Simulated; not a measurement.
# Molecular dynamics of C₂H₆BNS₂

The input (input.yaml):

```yaml
crystal:
  periodic: [false, false, false]
  atoms:
    - { symbol: C, position_ang: [0.393863, -0.307532, 1.593722] }
    - { symbol: C, position_ang: [0.278185, 0.458069, 0.319578] }
    - { symbol: S, position_ang: [1.241315, 1.803865, -0.065237] }
    - { symbol: S, position_ang: [1.638011, -0.229759, -1.815104] }
    - { symbol: B, position_ang: [-0.033536, -0.123245, -1.123191] }
    - { symbol: "N", position_ang: [-1.252558, -0.524884, -1.669207] }
    - { symbol: H, position_ang: [1.037728, -1.17748, 1.379242] }
    - { symbol: H, position_ang: [-0.582394, -0.697639, 1.920662] }
    - { symbol: H, position_ang: [0.854954, 0.281474, 2.398353] }
    - { symbol: H, position_ang: [-0.053321, 1.827736, 0.889412] }
    - { symbol: H, position_ang: [-2.135583, -0.484673, -1.180362] }
    - { symbol: H, position_ang: [-1.309763, -0.881133, -2.613967] }
basis:
  gaussian: { orbitals: def2-SVP }
hamiltonian:
  xc: pbe0
  dispersion: d4
md:
  timestep: 0.5
  n_steps: 200
  ensemble: nve
  temperature: 300.0
  initial_velocities: maxwell_boltzmann
  seed: 8400
```

Run as:

```bash
$ dft run input.yaml --threads 2 --pin off --max-ram 3072MiB --backend cpu --events-out ev --progress --plain --runs-dir out
```

It starts at the highest image of a converged band. Of that band: Neighbouring images differ by up to 2.6 eV, so the band resolves the path poorly. A vibrational analysis at the climbing image gives one clearly imaginary mode, 1679i cm⁻¹: a first-order saddle point.

Output, in part (step lines, the closing report, with atoms numbered from 0):

```
md step     0: t =     0.00 fs  T =   300.0 K  F+E_penalty+E_count = -25984.80017088 eV  E_kin = 0.387780 eV  conserved = -25984.41239088 eV  (36 SCF iters)
[... lines left out ...]
Total energy: -25985.98459096 eV, -954.9673197847 hartree
Atom 0 at     0.659471    -0.240469     1.516958 Å, force     0.969749    -1.934635    -1.452400 eV/Å
Atom 1 at    -0.131667     0.496160     0.466402 Å, force     1.927368    -1.193492    -0.939325 eV/Å
Atom 2 at     1.249799     1.781682    -0.164920 Å, force    -1.620225    -2.099233    -1.267148 eV/Å
Atom 3 at     1.617242    -0.288371    -1.705072 Å, force     0.600779     1.883764     1.211758 eV/Å
Atom 4 at    -0.040826    -0.196986    -0.989730 Å, force     1.216347     1.309609     1.798756 eV/Å
Atom 5 at    -1.140618    -0.297816    -1.759354 Å, force    -1.259404    -1.115668    -2.029648 eV/Å
Atom 6 at     1.485374    -0.562577     0.821108 Å, force     0.383735     0.131379     1.456400 eV/Å
Atom 7 at     0.253795    -1.233558     1.766783 Å, force    -0.662763     0.105257     0.266825 eV/Å
Atom 8 at     1.049905     0.202814     2.438273 Å, force    -0.195207     0.591089    -0.117616 eV/Å
Atom 9 at    -1.212872     0.474581     0.575088 Å, force    -0.548934     1.994454     0.653792 eV/Å
Atom 10 at    -2.075361    -0.413946    -1.444267 Å, force    -0.895514     0.180756     0.601525 eV/Å
Atom 11 at    -1.057056    -0.646744    -2.706213 Å, force     0.084069     0.146720    -0.182919 eV/Å
Dipole moment:    -0.662770    -0.312016    -0.069306 e Å
```

The steps, from the saved trajectory:

| time (fs) | T (K) | potential energy less start (eV) | conserved less start (meV/atom) |
| --- | --- | --- | --- |
| 0.0 | 300 | 0.000 | 0.00 |
| 3.0 | 211 | 0.117 | 0.11 |
| 6.0 | 178 | 0.158 | 0.08 |
| 9.0 | 255 | 0.059 | 0.12 |
| 12.0 | 626 | -0.419 | 0.18 |
| 15.0 | 1457 | -1.497 | -0.11 |
| 18.0 | 2038 | -2.250 | -0.26 |
| 21.0 | 1719 | -1.834 | -0.04 |
| 24.0 | 1317 | -1.312 | 0.14 |
| 27.0 | 1395 | -1.421 | -0.45 |
| 30.0 | 1551 | -1.621 | -0.37 |
| 33.0 | 1702 | -1.813 | -0.04 |
| 36.0 | 1649 | -1.743 | 0.03 |
| 39.0 | 1866 | -2.030 | -0.52 |
| 42.0 | 1163 | -1.115 | 0.05 |
| 45.0 | 808 | -0.656 | 0.10 |
| 48.0 | 1012 | -0.920 | 0.07 |
| 51.0 | 1636 | -1.727 | -0.02 |
| 54.0 | 2001 | -2.203 | -0.31 |
| 57.0 | 1708 | -1.819 | 0.06 |
| 60.0 | 1777 | -1.911 | -0.16 |
| 63.0 | 1456 | -1.491 | 0.29 |
| 66.0 | 1701 | -1.814 | -0.29 |
| 69.0 | 1541 | -1.603 | 0.05 |
| 72.0 | 1728 | -1.847 | -0.11 |
| 75.0 | 1506 | -1.560 | -0.13 |
| 78.0 | 1034 | -0.949 | -0.04 |
| 81.0 | 897 | -0.771 | 0.10 |
| 84.0 | 1178 | -1.135 | -0.06 |
| 87.0 | 1360 | -1.371 | -0.03 |
| 90.0 | 1159 | -1.111 | -0.04 |
| 93.0 | 886 | -0.756 | 0.05 |
| 96.0 | 884 | -0.757 | -0.17 |
| 99.0 | 974 | -0.870 | 0.05 |

All steps were run. The conserved energy stayed within 0.57 meV per atom of its start (net change -0.27 meV per atom), so the integration is sound. The system heated up, since it started high on the potential surface and ran downhill. A run of 0.1 ps of so small a system gives no equilibrium averages. The orbitals stay closed-shell, which can raise the energy where a bond breaks towards radicals; this wasn't checked here.

The step under study would form S3–H10 and break C2–H10. These pairs go: S3–H10 1.61 → 2.88 Å, C2–H10 1.52 → 1.09 Å. In the last frame they stand as before the step (other bonds may differ from the relaxed reactants and products). It ends as one piece, C2H6BNS2. Pairs count as bonded within 1.25 times the sum of covalent radii (0.12 Å more for H–H).

Last frame:

```xyz
12
Properties=species:S:1:pos:R:3
C 0.659 -0.240 1.517
C -0.132 0.496 0.466
S 1.250 1.782 -0.165
S 1.617 -0.288 -1.705
B -0.041 -0.197 -0.990
N -1.141 -0.298 -1.759
H 1.485 -0.563 0.821
H 0.254 -1.234 1.767
H 1.050 0.203 2.438
H -1.213 0.475 0.575
H -2.075 -0.414 -1.444
H -1.057 -0.647 -2.706
```

The run took 11 min on 2 threads of Arm Neoverse V2 (shared host), peak memory 0.31 GiB.
